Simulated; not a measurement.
Results of a calculation; reference values are marked as such.
Pa+, configuration [Rn] 5f1.5 6d0.5 7s2 (fractional occupations, a model configuration). Code: a radial shooting solver on a logarithmic mesh with Libxc functionals. Model: Dirac Kohn-Sham, PBEsol, spin-unpolarised, spherical densities, finite nucleus; open shells are shared between the two j in proportion to 2j + 1; Fermi nuclear charge, rms radius 5.6995 fm.

Unscreened Slater integrals over Kohn-Sham orbitals (eV). Large and small components are both included.

F0(6d5/2,6d5/2): 8.4484
F2(6d5/2,6d5/2): 4.4587
F4(6d5/2,6d5/2): 2.9603
F0(6d5/2,6d3/2): 8.6254
F2(6d5/2,6d3/2): 4.5460
G2(6d5/2,6d3/2): 4.5369
G4(6d5/2,6d3/2): 3.0139
F0(6d5/2,7s1/2): 7.2827
G2(6d5/2,7s1/2): 2.8460
F0(6d5/2,5f7/2): 10.280
F2(6d5/2,5f7/2): 3.6603
F4(6d5/2,5f7/2): 2.0299
G1(6d5/2,5f7/2): 2.5118
G3(6d5/2,5f7/2): 1.8010
G5(6d5/2,5f7/2): 1.3348
F0(6d3/2,6d3/2): 8.8166
F2(6d3/2,6d3/2): 4.6544
F0(6d3/2,7s1/2): 7.3781
G2(6d3/2,7s1/2): 2.6761
F0(6d3/2,5f7/2): 10.647
F2(6d3/2,5f7/2): 3.9290
G3(6d3/2,5f7/2): 2.0097
G5(6d3/2,5f7/2): 1.4840
F0(7s1/2,7s1/2): 6.6361
F0(7s1/2,5f7/2): 8.2219
G3(7s1/2,5f7/2): 0.69373
F0(5f7/2,5f7/2): 16.344
F2(5f7/2,5f7/2): 7.9743
F4(5f7/2,5f7/2): 5.1377
F6(5f7/2,5f7/2): 3.7449

The run behind this took 0.17 s on one thread (processor not recorded).
